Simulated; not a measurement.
A set of 12 reactions (group exchange), with CCSD(T)/CBS values in kJ/mol:

```
                                                                  reaction     ΔE
                     `CC(=N)C[SeH]` + `C=C=CF` → `C=C=C[SeH]` + `CC(=N)CF`  -15.0
                                     `C=NBCCl` + `C#C` → `C#CBN=C` + `CCl`  -38.0
                       `CB(F)OC(C)=O` + `C=CC` → `C=C(C)B(C)F` + `CC(=O)O`   92.9
`C#[C][Al]([CH3])[NH]C` + `C#CC(C)F` → `C#[C][Al]([CH3])[C]#C` + `CNC(C)F`   20.2
                        `BB[SiH2]F` + `[SnH4]` → `F[SiH2][BH][SnH3]` + BH₃   12.7
           `C[B]([GeH3])[AlH][F]` + `BO` → `O[BH][GeH3]` + `C[BH][AlH][F]`   13.7
               `F[Si]1(S)C[SiH2]1` + SiH₄ → `F[Si]1([SiH3])C[SiH2]1` + H₂S   82.2
                `F[C@H]1C[Si@@H]1F` + SiH₄ → `F[C@H]1C[Si@H]1[SiH3]` + H–F  106.7
                             `CB(O)CO` + `[GaH3]` → `C[B]([GaH2])CO` + H₂O  122.4
                   `[GeH3][SiH]1BO1` + `OCF` → `OC[SiH]1BO1` + `[F][GeH3]`  -59.4
`B[O][Ga]([Cl])[O][SiH3]` + `FCCl` → `BC(F)Cl` + `[OH][Ga]([Cl])[O][SiH3]`  122.5
                                         `BOC#N` + `CBr` → `BCBr` + `N#CO`  105.2
```

Calculated with an electronic-structure code (gas phase, PBE0-D4/def2-TZVP geometries, no zero-point term in ΔE). CBS: MP2 limit from def2 TZ/QZ plus the TZ coupled-cluster correction, frozen cores. This one scheme is used for every species. DFT in def2-TZVPP. B3LYP here is the variant with VWN-RPA as its local correlation; programs differ in this. def2 core potentials past Kr. For Br, Ga, Ge, Se, Sn outer-core shells are correlated without core-valence functions, which leaves a few kJ/mol of doubt a bond. Scalar relativity is left out up to krypton. Each species was taken in one conformer, which may not be the lowest. Close contacts that the SMILES don't draw, and that count in the energies: H···Si 1.64 Å in `F[Si]1([SiH3])C[SiH2]1`; O···Ga 2.33 Å in `C[B]([GaH2])CO`; Cl···B 2.15 Å in `BC(F)Cl`; Br···B 2.32 Å in `BCBr`.

(1) Give the mean, mean absolute and largest difference (level minus CCSD(T)/CBS, kJ/mol) for: PBE-D4, PBE0-D4, B3LYP-D4, ωB97X-V, B2PLYP, PBE, r2SCAN, PBE0, B3LYP, CCSD/def2-TZVPP, HF/def2-QZVPP, MP2/def2-QZVPP, MP2/CBS(def2), CCSD/CBS(def2). (Estimate.)

The largest T1 diagnostic in the set is 0.016, for `C#CBN=C` (customary mark 0.02).

CCSD(T)/CBS is a level of theory with its own doubt, and the functionals carry their triple-zeta basis error, so these figures describe this set and don't rank the functionals.

Results:

(1) The program gave:
```tsv
level	mean	mean absolute	largest
PBE-D4	-3.1	10.0	25.0
PBE0-D4	-1.0	7.1	18.6
B3LYP-D4	3.6	5.1	15.8
ωB97X-V	3.5	4.9	13.7
B2PLYP	3.7	6.7	16.9
PBE	-2.3	10.5	27.5
r2SCAN	1.3	6.3	24.5
PBE0	-0.4	7.6	20.9
B3LYP	4.8	8.3	20.8
CCSD/def2-TZVPP	2.9	3.8	10.3
HF/def2-QZVPP	13.0	19.6	40.9
MP2/def2-QZVPP	0.1	3.8	11.2
MP2/CBS(def2)	-0.5	3.7	12.2
CCSD/CBS(def2)	1.8	2.4	5.9
```

Wall times of runs on species here (2 to 14 atoms): PBE-D4/def2-TZVPP single point (47 runs), 0.2 to 4.3 s each on 2 to 4 threads, plus one NVIDIA H100 GPU for 3 of the runs; B3LYP-D4/def2-TZVPP single point (47 runs), 0.25 to 9 s each on 2 to 4 threads, plus one NVIDIA H100 GPU for 3 of the runs; wB97X-V/def2-TZVPP single point (47 runs), 0.4 to 14 s each on 2 to 4 threads, plus one NVIDIA H100 GPU for 3 of the runs; MP2/def2-QZVPP single point (35 runs), 3.6 to 63 s each on 2 to 4 threads, plus one NVIDIA H100 GPU for 4 of the runs; PBE0-D4/def2-TZVP relaxation (46 runs), 0.6 to 80 s each on 2 to 4 threads, plus one NVIDIA H100 GPU for 4 of the runs; PBE0-D4/def2-TZVP vibrational analysis (37 runs), 0.8 s to 4.3 min each on 2 to 4 threads, plus one NVIDIA H100 GPU for 2 of the runs. They ran on various AMD EPYC, Arm Neoverse and Intel Xeon processors (where recorded). Some hosts and some GPUs were shared, and the program was a development build.
